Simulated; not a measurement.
The input:
Input:
```yaml
crystal:
  periodic: [false, false, false]
  atoms:
    - {symbol: F, position_ang: [-0.00000000, -0.00000000, -1.14069843]}
    - {symbol: H, position_ang: [0.00000000, 0.00000000, 0.00000000]}
    - {symbol: F, position_ang: [0.00000000, 0.00000000, 1.14069843]}
basis:
  gaussian:
    orbitals: def2-SVP
hamiltonian:
  xc: {name: wB97X}
total_charge: -1
accuracy: high
```

Q: What does this run give for the total energy, number of basis functions?

A: 
```json
{
 "total_energy": "-200.1044 Eh",
 "number_of_basis_functions": "33"
}
```

A gas-phase anion may not be bound at this level; its values then depend on the basis.
